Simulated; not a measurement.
Results of a calculation; reference values are marked as such.
All-electron atom: Cr0.5+ in [Ar] 4s(up 0.5, down 0.5) 3d(up 2.5, down 2) (fractional occupations, a model configuration).

Level of theory: non-relativistic Kohn-Sham, BLYP, spin-polarised, spherical densities, point nucleus (a radial shooting solver on a logarithmic mesh with Libxc functionals).

Energy parts (eV):
total: -28414.859
kinetic: 28392.418
electron-nucleus: -67392.029
Hartree: 11902.497
exchange-correlation: -1317.745

Orbitals (lengths in bohr, moments of r in powers of bohr; r(max) is where P^2 peaks):
| orbital | occ. | eigenvalue (eV) | <1/r> | r(max) |
|---|---|---|---|---|
| 1s down | 1 | -5841.493 | 23.52 | 0.04224 |
| 1s up | 1 | -5841.492 | 23.52 | 0.04224 |
| 2s up | 1 | -663.4297 | 4.977 | 0.2461 |
| 2s down | 1 | -663.2481 | 4.978 | 0.2461 |
| 2p up | 3 | -564.7676 | 4.924 | 0.1987 |
| 2p down | 3 | -564.6300 | 4.925 | 0.1986 |
| 3s up | 1 | -77.8866 | 1.551 | 0.7825 |
| 3s down | 1 | -77.4074 | 1.551 | 0.7826 |
| 3p up | 3 | -50.4974 | 1.425 | 0.7986 |
| 3p down | 3 | -50.0302 | 1.424 | 0.7988 |
| 3d up | 2.5 | -8.0636 | 1.023 | 0.8248 |
| 3d down | 2 | -7.6713 | 1.015 | 0.8265 |
| 4s up | 0.5 | -7.3795 | 0.4108 | 2.616 |
| 4s down | 0.5 | -7.2781 | 0.4075 | 2.632 |

The highest occupied level is 4s down at -7.278 eV. The electron density at the nucleus is 9328 e/bohr^3. The density falls to 0.001 e/bohr^3 at r = 4.24 bohr. Spin moment in Bohr magnetons: 0.5. Summed over all electrons, <r^2> = 32.33 bohr^2, which gives a Langevin (diamagnetic) susceptibility term of -25.6 x 10^-6 cm^3/mol. Virial ratio -V/T = 2.00079. The spin density at the nucleus is -0.0379 e/bohr^3 (1s -0.0013, 2s -0.1429, 3s 0.0633, 4s 0.0431), a Fermi contact field of -1.99 T.

The calculation behind this needed 0.16 s on one thread (processor not recorded).
